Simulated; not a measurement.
A set of 12 reactions (group exchange), with CCSD(T)/CBS values in kJ/mol:

| reaction | ΔE |
| --- | --- |
| `COB(C)[SeH]` + `C=CCN` → `C=CC(N)[SeH]` + `CBOC` | 97.2 |
| `C=[N][GeH2][NH2]` + `CC(O)F` → `[NH2][GeH2][F]` + `C=NC(C)O` | -76.7 |
| `[F][GeH2][GeH3]` + `O[CH2][GeH2][SiH3]` → `[SiH3][GeH2][GeH2][GeH3]` + `OCF` | 17.0 |
| `[SiH3][CH2][AlH][S][SiH3]` + `C=CC(C)C` → `C=[CH][AlH][CH2][SiH3]` + `CC(C)S[SiH3]` | 138.0 |
| `C/C(F)=[CH]/[GeH3]` + `OB(O)F` → `O[B](F)[GeH3]` + `C/C(F)=C\O` | 222.3 |
| `C[N](C)[InH][OH]` + `CC(C)CCl` → `C[N](C)[In]([OH])[Cl]` + `CC(C)C` | -169.3 |
| `BC1=C(C)S1` + `C=CNCF` → `BC(=C)NCF` + `CC1=CS1` | 43.4 |
| `C[SiH](F)Br` + `NC(O)N[SiH3]` → `F[SiH](Br)N[SiH3]` + `CC(N)O` | -81.5 |
| `BC(=O)OC` + `C=S` → `BC(=O)C=S` + CH₃OH | 71.7 |
| `C[SiH2]S[SiH](Cl)Cl` + `C=CF` → `F[SiH](Cl)Cl` + `C=CS[SiH2]C` | -104.4 |
| `[CH3][AlH][Te][SiH3]` + `OBO` → `OB(O)[Te][SiH3]` + `[CH3][AlH2]` | 100.2 |
| `C[B](C)[SnH3]` + `OCC(F)(F)F` → `CB(C)CO` + `F[C](F)(F)[SnH3]` | 27.9 |

Program: an electronic-structure code. Geometries: PBE0-D4/def2-TZVP. ΔE: electronic, gas phase. CCSD(T)/CBS is the MP2 limit (def2-TZVPP, def2-QZVPP) plus CCSD(T) − MP2 in def2-TZVPP, frozen cores. This one scheme is used for every species. Double bonds are as drawn, so ΔE can hold a change between cis and trans. Functionals use def2-TZVPP. B3LYP here is the variant with VWN-RPA as its local correlation; programs differ in this. Elements past krypton have def2 core potentials. For Br, Ge, In, Se, Sn, Te outer-core shells are correlated without core-valence functions, which leaves a few kJ/mol of doubt a bond. Scalar relativity is left out up to krypton. Each species was taken in one conformer, which may not be the lowest. Close contacts that the SMILES don't draw, and that count in the energies: O···B 1.72 Å in `BC(=O)C=S`.

Problem. Give the mean, mean absolute and largest difference (level minus CCSD(T)/CBS, kJ/mol) for: PBE-D4, PBE0-D4, B3LYP-D4, ωB97X-V, ωB97M-V, PBE, PBE0, B3LYP, HF/def2-TZVPP, MP2/def2-TZVPP, SCS-MP2/def2-TZVPP, CCSD(T)/def2-TZVPP, HF/CBS(def2), MP2/CBS(def2). (Best estimate.)

Solution. The program gave:
```json
{"level": "PBE-D4", "mean": "-0.3", "mean absolute": "12.4", "largest": "-26.9"}
{"level": "PBE0-D4", "mean": "1.1", "mean absolute": "7.1", "largest": "16.0"}
{"level": "B3LYP-D4", "mean": "0.5", "mean absolute": "6.6", "largest": "16.4"}
{"level": "ωB97X-V", "mean": "0.4", "mean absolute": "4.6", "largest": "10.3"}
{"level": "ωB97M-V", "mean": "0.4", "mean absolute": "3.7", "largest": "9.8"}
{"level": "PBE", "mean": "-0.8", "mean absolute": "11.5", "largest": "-28.5"}
{"level": "PBE0", "mean": "0.6", "mean absolute": "6.0", "largest": "-15.1"}
{"level": "B3LYP", "mean": "-0.4", "mean absolute": "6.6", "largest": "17.1"}
{"level": "HF/def2-TZVPP", "mean": "5.0", "mean absolute": "10.5", "largest": "42.2"}
{"level": "MP2/def2-TZVPP", "mean": "0.4", "mean absolute": "3.4", "largest": "13.6"}
{"level": "SCS-MP2/def2-TZVPP", "mean": "0.0", "mean absolute": "2.9", "largest": "10.0"}
{"level": "CCSD(T)/def2-TZVPP", "mean": "0.7", "mean absolute": "1.7", "largest": "3.0"}
{"level": "HF/CBS(def2)", "mean": "4.4", "mean absolute": "10.8", "largest": "41.9"}
{"level": "MP2/CBS(def2)", "mean": "-0.3", "mean absolute": "3.8", "largest": "11.2"}
```

The largest T1 diagnostic in the set is 0.019, for `BC(=O)C=S` (customary mark 0.02).

CCSD(T)/CBS is a level of theory with its own doubt, and the functionals carry their triple-zeta basis error, so these figures describe this set and don't rank the functionals.

Wall-clock times of runs on species here (4 to 15 atoms): PBE-D4/def2-TZVPP single point (48 runs), 0.7 to 11 s each on 2 to 4 threads, plus one NVIDIA H100 GPU for 5 of the runs; B3LYP-D4/def2-TZVPP single point (48 runs), 0.85 to 12 s each on 2 to 4 threads, plus one NVIDIA H100 GPU for 5 of the runs; wB97X-V/def2-TZVPP single point (48 runs), 1.9 to 20 s each on 2 to 4 threads, plus one NVIDIA H100 GPU for 5 of the runs; MP2/def2-QZVPP single point (43 runs), 3.2 to 53 s each on 2 to 4 threads, plus one NVIDIA H100 GPU for 5 of the runs; PBE0-D4/def2-TZVP relaxation (48 runs), 3.9 s to 2.3 min each on 2 to 4 threads, plus one NVIDIA H100 GPU for 5 of the runs; CCSD(T)/def2-TZVPP single point (48 runs), 1.8 s to 20 min each on 2 to 4 threads, plus one NVIDIA H100 GPU for 6 of the runs. They ran on various AMD EPYC, Arm Neoverse and Intel Xeon processors (where recorded). Some hosts and some GPUs were shared, and the program was a development build.
